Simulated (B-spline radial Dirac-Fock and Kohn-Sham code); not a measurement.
**Ho: photoemission with 9980 eV photons**

System: the Ho atom, configuration [Xe] 4f11 6s2.

Input of the calculation (task.json; shells as n, l, electrons):

```json
{"items": [{
  "Z": 67,
  "q": 0,
  "cfg": [[1, 0, 2], [2, 0, 2], [2, 1, 6], [3, 0, 2], [3, 1, 6], [3, 2, 10], [4, 0, 2], [4, 1, 6], [4, 2, 10], [4, 3, 11], [5, 0, 2], [5, 1, 6], [6, 0, 2]],
  "A": 165,
  "rrms": 5.2022,
  "do": ["binding", "quiet", "photo"],
  "hv": [43.9, 61.7, 68.0, 86.6, 183.0, 275.0, 292.0, 863.0, 5020.0, 9430.0, 9700.0, 9980.0, 14600.0, 15900.0, 20300.0, 22400.0, 43800.0, 58500.0, 69800.0, 78100.0, 85500.0, 97200.0, 107000.0]
}]}
```

Command: `python xray_run.py task.json out`

These are calculated numbers from a B-spline atomic structure program; the model is Dirac-Hartree-Slater photoionisation with all multipoles and Dirac-Fock thresholds. The asymmetry parameter β is from the dipole term alone. Kinetic energies are from the vacuum level. Open shells are spread statistically over j, without multiplet splitting.

| subshell | electrons | binding (eV) | kinetic (eV) | σ (kb) | β |
| --- | --- | --- | --- | --- | --- |
| 2s | 2 | 9402.1 | 577.9 | 11.8 | 1.97 |
| 2p1/2 | 2 | 8919.5 | 1060.5 | 19.4 | 1.31 |
| 2p3/2 | 4 | 8072.3 | 1907.7 | ? | ? |
| 3s | 2 | 2136.4 | 7843.6 | 2.95 | 1.97 |
| 3p1/2 | 2 | 1926.7 | 8053.3 | 3.06 | 1.51 |
| 3p3/2 | 4 | 1747.1 | 8232.9 | 5.13 | 1.61 |
| 3d3/2 | 4 | 1392.1 | 8587.9 | 1.72 | 1.06 |
| 3d5/2 | 6 | 1353.8 | 8626.2 | 2.29 | 0.97 |
| 4s | 2 | 440.4 | 9539.6 | 0.726 | 1.97 |
| 4p1/2 | 2 | 356.2 | 9623.8 | 0.671 | 1.50 |
| 4p3/2 | 4 | 316.2 | 9663.8 | 1.11 | 1.60 |
| 4d3/2 | 4 | 177.1 | 9802.9 | 0.338 | 1.03 |
| 4d5/2 | 6 | 169.9 | 9810.1 | 0.445 | 0.93 |
| 4f5/2 | 4.71 | 6.30 | 9973.7 | 0.00996 | 0.58 |
| 4f7/2 | 6.29 | 5.19 | 9974.8 | 0.0122 | 0.57 |
| 5s | 2 | 58.59 | 9921.4 | 0.120 | 1.97 |
| 5p1/2 | 2 | 33.46 | 9946.5 | 0.0888 | 1.50 |
| 5p3/2 | 4 | 28.50 | 9951.5 | 0.139 | 1.60 |
| 6s | 2 | 4.97 | 9975.0 | 0.00868 | 1.97 |

Question: What are σ and β for 2p3/2?

Answer: σ = 32.1 kb, the largest of all subshells and 39 % of the total, and β = 1.46.

Run: 5.4 s of CPU time on 1 thread of Intel(R) Xeon(R) 6975P-C (shared host), peak memory 0.46 GiB.
